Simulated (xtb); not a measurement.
I4Ta, doublet, at a GFN2-xTB geometry (such geometries of metal compounds can be far from the true shape) (the multiplicity is a formal guess). Though ALPB(thf) is requested, xtb reports a solvation energy of zero for this run, so the total energy shouldn't be read as showing a solvent effect.

Input for xtb:
```
$ xtb mol.xyz --gfn 0 --uhf 1 --alpb thf --json

# file mol.xyz
5

Ta     0.00000000     0.00000000    -0.00000000
I      2.14803797    -0.62112321    -1.53592236
I      0.80329252     0.39491315     2.56079741
I     -1.16152379     2.26305335    -0.94253416
I     -1.78980670    -2.03684329    -0.08234089
```

Task: Give the total energy at the level GFN0-xTB with ALPB(thf) (xtb).

Result: -16.0899 Eh

Task: Give the partial charges in atom order at the level GFN0-xTB with ALPB(thf).

Result: Ta1 0.41, I2 -0.10, I3 -0.10, I4 -0.10, I5 -0.10
